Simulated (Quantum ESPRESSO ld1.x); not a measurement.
Input (ld1.x (Quantum ESPRESSO 7.5)):

```
 &input
    atom='Ac',
    iswitch=1,
    rel=2,
    dft='PZ',
    config='[He] 2s2',
    rel_dist='energy',
    verbosity='high',
    lsmall=.true.,
    prefix='ld1',
    max_out_wfc=37,
    file_charge='ld1.rho',
 /
```

Command: `OMP_NUM_THREADS=1 ld1.x < ld1.in > ld1.out`

It prints (banner and zero overlaps left out):

```
     Program LD1 v.7.5 starts

     --------------------------- All-electron run ----------------------------

     dirac relativistic calculation

     atomic number is 89.00
     dft =PZ   lsd =0 sic =0 latt =0  beta=0.20 tr2=1.0E-14
     Exchange-correlation= PZ
                           (   1   1   0   0   0   0   0)
     mesh =2137 r(mesh) =  99.42103 a.u. xmin = -8.00 dx = 0.00800
     1 Ry =  13.60569312 eV, c = 137.03599908

     n l j   nl                  e(Ry)          e(Ha)          e(eV)
     Spin orbit split results
     1 0 0.5 1S 1( 2.00)   -8718.418450642   -4359.209225321-118620.1259573
     2 0 0.5 2S 1( 2.00)   -2188.775231998   -1094.387615999 -29779.8041218
     Averaged results
     1 0     1S 1( 2.00)   -8718.418450642   -4359.209225321-118620.1259573
     2 0     2S 1( 2.00)   -2188.775231998   -1094.387615999 -29779.8041218

     final scf error:  7.4E-17 reached in  14 iterations

     Etot =  -22279.976719 Ry,  -11139.988360 Ha, -303134.526032 eV

     Ekin =   29582.990124 Ry,   14791.495062 Ha,  402497.085287 eV
     Encl =  -52221.618978 Ry,  -26110.809489 Ha, -710511.322198 eV
     Eh   =     518.561741 Ry,     259.280870 Ha,    7055.391908 eV
     Exc  =    -159.909606 Ry,     -79.954803 Ha,   -2175.681029 eV
```

Run on one thread of a shared host, so times are rough (Intel(R) Xeon(R) Processor @ 2.60GHz): 0.55 s of CPU time, 0.59 s wall, 14 iterations on 2137 mesh points.
